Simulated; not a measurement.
Computed order of ionisation of neptunium. At each step one electron was removed from each of the four highest sub-shells of the ion before, moves of one valence electron (up to charge 6) and mostly the configuration listed by NIST too were tried, and the lowest configuration was kept. Calculated with a radial shooting solver on a logarithmic mesh with Libxc functionals: non-relativistic Kohn-Sham, PBE, spin-polarised, spherical densities, point nucleus. Open shells are filled with parallel spins first.

[
 {"species": "Np", "lowest configuration found": "[Rn] 5f6 7s1", "NIST configuration": "[Rn] 5f4 6d1 7s2 lies 9.748 eV higher", "margin to the next tried (eV)": "1.382", "IE (eV)": "4.158", "NIST IE (eV)": "6.266", "kind": "exp."},
 {"species": "Np+", "lowest configuration found": "[Rn] 5f6", "NIST configuration": "differs (not computed)", "margin to the next tried (eV)": "3.660", "IE (eV)": "14.016", "NIST IE (eV)": "11.5", "kind": "semi-emp."},
 {"species": "Np2+", "lowest configuration found": "[Rn] 5f5", "NIST configuration": "same", "margin to the next tried (eV)": "7.500", "IE (eV)": "27.230", "NIST IE (eV)": "19.7", "kind": "semi-emp."},
 {"species": "Np3+", "lowest configuration found": "[Rn] 5f4", "NIST configuration": "same", "margin to the next tried (eV)": "9.422", "IE (eV)": "41.885", "NIST IE (eV)": "33.8", "kind": "semi-emp."},
 {"species": "Np4+", "lowest configuration found": "[Rn] 5f3", "NIST configuration": "same", "margin to the next tried (eV)": "7.327", "IE (eV)": "57.728", "NIST IE (eV)": "48", "kind": "theory"},
 {"species": "Np5+", "lowest configuration found": "[Rn] 5f2", "NIST configuration": "same", "margin to the next tried (eV)": "4.898", "IE (eV)": "74.601", "NIST IE (eV)": "65", "kind": "theory"},
 {"species": "Np6+", "lowest configuration found": "[Rn] 5f1", "NIST configuration": "same", "margin to the next tried (eV)": "2.190", "IE (eV)": "91.639", "NIST IE (eV)": "92", "kind": "theory"},
 {"species": "Np7+", "lowest configuration found": "[Hg] 5f1 6p5", "NIST configuration": "same", "margin to the next tried (eV)": "0.753", "IE (eV)": "104.50", "NIST IE (eV)": "107", "kind": "theory"},
 {"species": "Np8+", "lowest configuration found": "[Hg] 5f1 6p4", "NIST configuration": "same", "margin to the next tried (eV)": "3.373", "IE (eV)": "117.48", "NIST IE (eV)": "121", "kind": "theory"},
 {"species": "Np9+", "lowest configuration found": "[Hg] 5f1 6p3", "NIST configuration": "same", "margin to the next tried (eV)": "6.325", "IE (eV)": "134.93", "NIST IE (eV)": "136", "kind": "theory"},
 {"species": "Np10+", "lowest configuration found": "[Hg] 5f1 6p2", "NIST configuration": "same", "margin to the next tried (eV)": "5.246", "IE (eV)": "148.88", "NIST IE (eV)": "151", "kind": "theory"},
 {"species": "Np11+", "lowest configuration found": "[Hg] 5f1 6p1", "NIST configuration": "[Hg] 6p2 lies 7.735 eV higher", "margin to the next tried (eV)": "7.735", "IE (eV)": "162.90", "NIST IE (eV)": "179", "kind": "theory"},
 {"species": "Np12+", "lowest configuration found": "[Hg] 5f1", "NIST configuration": "[Hg] 6p1 lies 10.472 eV higher", "margin to the next tried (eV)": "10.472", "IE (eV)": "190.42", "NIST IE (eV)": "196", "kind": "theory"},
 {"species": "Np13+", "lowest configuration found": "[Hg]", "NIST configuration": "same", "margin to the next tried (eV)": "5.409", "IE (eV)": "214.52", "NIST IE (eV)": "233", "kind": "theory"}
]

Reference values: NIST Atomic Spectra Database (exp. = measured, semi-emp. = semi-empirical, theory = theoretical value adopted there). Relativity is left out here, which matters for elements this heavy. Open shells are spherical and high-spin; term and fine-structure splittings are not resolved.

Time and hardware: 15 timed runs behind this needed 0.23 to 0.32 s of wall time each (median 0.26 s), on one thread (processor not recorded).
